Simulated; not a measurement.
Frontier orbitals of `CC(C)(C)[O][Ge][O]C(C)(C)C`.

Cartesian coordinates in Å:
```
C 0.684 1.359 -3.205
C 0.687 1.895 -1.779
C -0.393 2.958 -1.620
C 2.051 2.481 -1.438
O 0.486 0.781 -0.924
Ge -0.756 0.559 0.335
O -0.121 -1.051 0.761
C -0.601 -1.959 1.741
C 0.571 -2.269 2.663
C -1.041 -3.218 1.005
C -1.763 -1.391 2.546
H 0.902 2.153 -3.923
H -0.291 0.930 -3.446
H 1.437 0.575 -3.308
H -0.210 3.789 -2.305
H -0.409 3.359 -0.602
H -1.383 2.550 -1.843
H 2.306 3.302 -2.111
H 2.055 2.860 -0.413
H 2.818 1.709 -1.519
H 0.296 -3.019 3.409
H 0.893 -1.364 3.184
H 1.413 -2.645 2.080
H -1.877 -2.993 0.337
H -0.217 -3.603 0.402
H -1.357 -3.993 1.706
H -1.470 -0.477 3.071
H -2.616 -1.160 1.903
H -2.093 -2.116 3.294
```

Total charge 0; spin multiplicity 1. Correlated methods include outer-core shells of Ge, which these sets cover unevenly. Scalar relativity is left out up to krypton. Geometry: relaxed with PBE0-D4/def2-TZVP. It is one conformer, not always the lowest. Basis def2-TZVPP.

```csv
functional,HOMO (eV),LUMO (eV),gap (eV)
PBE,-5.48,-2.03,3.45
revPBE,-5.40,-1.93,3.47
PBE0,-6.70,-1.31,5.39
r2SCAN0,-6.89,-1.30,5.59
ωB97X-V,-8.99,0.68,9.67
ωB97M-V,-8.94,0.55,9.49
HF,-9.45,1.64,11.09
```

Against PBE, PBE0 changes HOMO and LUMO by −1.22 and +0.72 eV, ωB97M-V by −3.46 and +2.59 eV. A gap of 3.44 eV thus becomes 9.49 eV for the same molecule, so an orbital gap means little without its functional. A positive LUMO is unbound and depends on the basis.

Wall times of runs on this molecule (29 atoms): PBE0-D4/def2-TZVPP single point, 2.6 s; B97M-V/def2-TZVPP single point, 3.5 s; wB97X-V/def2-TZVPP single point, 3.9 s; wB97M-V/def2-TZVPP single point, 4.3 s; PBE0-D4/def2-TZVP relaxation, 22 s. They ran on one NVIDIA H100 GPU, with 11 threads of AMD EPYC 7R13. The hosts were shared, so the times are rough. The program was a development build.
